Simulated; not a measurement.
```yaml
crystal:
  periodic: [false, false, false]
  atoms:
    - {symbol: C, position_ang: [-1.531939, 1.662557, -2.754412]}
    - {symbol: C, position_ang: [-2.263033, 0.533192, -2.040537]}
    - {symbol: C, position_ang: [-3.750443, 0.834923, -1.918323]}
    - {symbol: C, position_ang: [-1.624925, 0.183485, -0.691912]}
    - {symbol: C, position_ang: [-1.655875, 1.297705, 0.339591]}
    - {symbol: S, position_ang: [-1.019087, 0.857058, 1.970987]}
    - {symbol: C, position_ang: [0.732489, 0.560041, 1.620586]}
    - {symbol: C, position_ang: [1.100505, -0.904418, 1.450202]}
    - {symbol: C, position_ang: [2.561341, -1.142518, 1.072868]}
    - {symbol: C, position_ang: [3.525220, -0.659908, 2.148155]}
    - {symbol: C, position_ang: [2.790431, -2.616978, 0.774087]}
    - {symbol: H, position_ang: [-1.926281, 1.804835, -3.763698]}
    - {symbol: H, position_ang: [-1.646180, 2.612758, -2.225468]}
    - {symbol: H, position_ang: [-0.461865, 1.453919, -2.840220]}
    - {symbol: H, position_ang: [-2.161522, -0.366017, -2.661129]}
    - {symbol: H, position_ang: [-3.929250, 1.762029, -1.366479]}
    - {symbol: H, position_ang: [-4.279678, 0.030193, -1.400981]}
    - {symbol: H, position_ang: [-4.204922, 0.954587, -2.904964]}
    - {symbol: H, position_ang: [-2.126155, -0.693786, -0.270365]}
    - {symbol: H, position_ang: [-0.585046, -0.109480, -0.870035]}
    - {symbol: H, position_ang: [-1.115660, 2.181428, -0.009915]}
    - {symbol: H, position_ang: [-2.683074, 1.612452, 0.541214]}
    - {symbol: H, position_ang: [1.279935, 1.001455, 2.455659]}
    - {symbol: H, position_ang: [0.997627, 1.139399, 0.730202]}
    - {symbol: H, position_ang: [0.456203, -1.348548, 0.686256]}
    - {symbol: H, position_ang: [0.874524, -1.439315, 2.380306]}
    - {symbol: H, position_ang: [2.765169, -0.575098, 0.153883]}
    - {symbol: H, position_ang: [4.560310, -0.869173, 1.866548]}
    - {symbol: H, position_ang: [3.444757, 0.414522, 2.325492]}
    - {symbol: H, position_ang: [3.330068, -1.171246, 3.096591]}
    - {symbol: H, position_ang: [2.128760, -2.970562, -0.020913]}
    - {symbol: H, position_ang: [3.821524, -2.804211, 0.463484]}
    - {symbol: H, position_ang: [2.596053, -3.225304, 1.663209]}
basis:
  gaussian: {orbitals: "6-31G*"}
hamiltonian: {xc: {name: HF}}
correlation: {method: mp2, frozen_orbitals: {C: 0}}
```

```sh
$ dft run in.yaml --threads 11 --pin off --events-out ev --progress --plain --max-ram 174080MiB --backend cpu
```

It prints (some lines left out):

```
Functional definition: HF
Error: "frozen_orbitals" has no count for S
```

**Question.** Something in this input is off. What?

**Answer.** Frozen orbitals are typed for one element alone, and the program wants a count for each. The input was rejected before any iteration.
